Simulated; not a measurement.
`[F][ZnH]` + `C[SiH2]N` → `C[SiH2][NH][ZnH]` + H–F at 600 K and 1 bar (ligand exchange at a Zn–F bond).

Program: an electronic-structure code. Geometries: PBE0-D4/def2-TZVP. ΔE: electronic, gas phase. CCSD(T)/CBS adds triple-zeta CCSD(T) − MP2 to the extrapolated MP2 energy (def2 sets, frozen cores). This one scheme is used for every species. Scalar relativity is left out up to krypton. Each species was taken in one conformer, which may not be the lowest.

```json
{"species": "`[F][ZnH]`", "CCSD(T)/CBS energy (Eh)": "-1878.79355", "H − E (kJ/mol)": "46.7", "S (J/(mol·K))": "267.2"}
{"species": "`C[SiH2]N`", "CCSD(T)/CBS energy (Eh)": "-386.08232", "H − E (kJ/mol)": "261.1", "S (J/(mol·K))": "384.5"}
{"species": "`C[SiH2][NH][ZnH]`", "CCSD(T)/CBS energy (Eh)": "-2164.46335", "H − E (kJ/mol)": "263.6", "S (J/(mol·K))": "454.8"}
{"species": "H–F", "CCSD(T)/CBS energy (Eh)": "-100.39570", "H − E (kJ/mol)": "42.3", "S (J/(mol·K))": "194.0"}
```

H − E and S are ideal-gas, rigid-rotor, harmonic terms from PBE0-D4/def2-TZVP, for one conformer and one mirror image of each species. 1 Eh = 2625.50 kJ/mol, R = 8.31446 J/(mol·K).

Task: By hand: ΔE, ΔH, ΔS and ΔG.

Result: ΔE = (-2164.46335) + (-100.39570) − (-1878.79355) − (-386.08232) = 0.01682 Eh = 44.2 kJ/mol. Δ(H − E) = 263.6 + 42.3 − 46.7 − 261.1 = -1.9, so ΔH = 42.3 kJ/mol. ΔS = 454.8 + 194.0 − 267.2 − 384.5 = -2.9 J/(mol·K). ΔG = 42.3 − 600 × (-2.9)/1000 = 44.0 kJ/mol.

Task: By hand: the equilibrium constant, and the temperature at which ΔG would vanish if ΔH and ΔS stayed fixed.

Result: log₁₀ K = −ΔG/(RT ln 10) = -3.8. ΔH and −TΔS have one sign here, so there is no such temperature. One of them is within its doubt of zero, so this could turn.

The number of gas molecules stays the same, so ΔS is small and ΔH decides. A doubt of 5 kJ/mol in ΔE shifts log₁₀ K by 0.4 here. Other conformers and mirror images would add mixing entropy, several J/(mol·K) or more a flexible species. Modes under 60 cm⁻¹, often nearly free rotors, make the harmonic entropy too high. These are equilibria of isolated gas molecules and say nothing of rates. Largest T1 diagnostic: 0.018 (customary marks: 0.02 for closed shells, 0.045 for open ones).

Wall-clock times of runs on species here (2 to 11 atoms): PBE0-D4/def2-TZVP relaxation (4 runs), 0.76 to 52 s each; PBE0-D4/def2-TZVP vibrational analysis (4 runs), 1.2 s to 2.6 min each. They ran on 2 to 4 threads of AMD EPYC 7R13 or Intel Xeon Platinum 8488C (where recorded). Some hosts were shared with other jobs. The program was a development build.
